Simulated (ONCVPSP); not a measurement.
# PBE ONCV dataset for Np, fully relativistic all-electron reference.

ONCVPSP 4.0.1 input, shortened (lines: element, Z, core and valence counts, functional; n l f; lmax; l rc ep ncon nbas qcut; lloc lpopt rc5 dvloc0; l nproj debl; icmod fcfact rcfact), PBE, fully relativistic:

```
  Np 93.00   13    5        4      upf
    1    0    2.00
    2    0    2.00
    2    1    6.00
    3    0    2.00
    3    1    6.00
    3    2   10.00
    4    0    2.00
    4    1    6.00
    4    2   10.00
    4    3   14.00
    5    0    2.00
    5    1    6.00
    5    2   10.00
    5    3    4.00
    6    0    2.00
    6    1    6.00
    6    2    1.00
    7    0    1.50
    3
    0    2.20    0.00    5   10    5.30
    1    2.25    0.00    3    7    6.90
    2    3.55    0.00    4    8    5.30
    3    1.45    0.00    4    8   12.50
    4    5    1.00    6.00
    0    2    2.90
    1    2    0.30
    2    2    1.10
    3    3    3.70
    3    5.00    1.45
```

Open shells are filled in proportion to 2j + 1.

In the p channel the program set the typed energies aside and used -0.904, 0.250 Ha (j = l + 1/2; the other j can differ).

All-electron outer shells of the reference configuration (PBE, scalar-relativistic, ld1.x):

```csv
shell,level (eV),outermost node (bohr),outermost maximum (bohr)
5d,-107.60,0.42,0.78
6s,-52.91,0.76,1.32
6p,-26.95,0.87,1.58
5f,-7.21,0.43,1.02
7s,-6.79,1.71,3.34
6d,-4.97,1.05,2.32
```

Task: Does the generator finish with these settings?

Result: Yes, a potential is produced and its reference levels are reproduced.

Task: Estimate the cutoffs (Ha) at which the residual kinetic energy of the hardest occupied pseudo-wave falls to 1 and 0.1 mHa per electron.

Result: 55 Ha and 62 Ha.

Task: Does the potential have ghost states?

Result: Ghosts flagged at negative energy: s at -285.3 eV, p3/2 at -91.0 eV, p1/2 at -22.8 eV; GHOST(+) flagged for d5/2 at 32.4 eV, d3/2 at 41.6 eV. A true bound ghost makes a file unfit for plane-wave use.

Task: Which valence shell sets the plane-wave cutoff?

Result: 5f: 55 Ha for 1 mHa per electron, against 14 Ha for 6p.

Task: Tests: 5f4 6s2 6p6 6d1 7s2; 5f4 6s2 6p6 6d1 7s1; 5f4 6s2 6p6 6d1 7s0; 5f5 6s2 6p6 6d1 7s0. Which has the largest error in its energy relative to the reference configuration, and how large is it?

Result: 5f5 6s2 6p6 6d1 7s0, with -21 meV (all-electron minus pseudo) on +4.73 eV.

Time and hardware: the ONCVPSP run behind this took 8.9 s on one thread (processor not recorded).
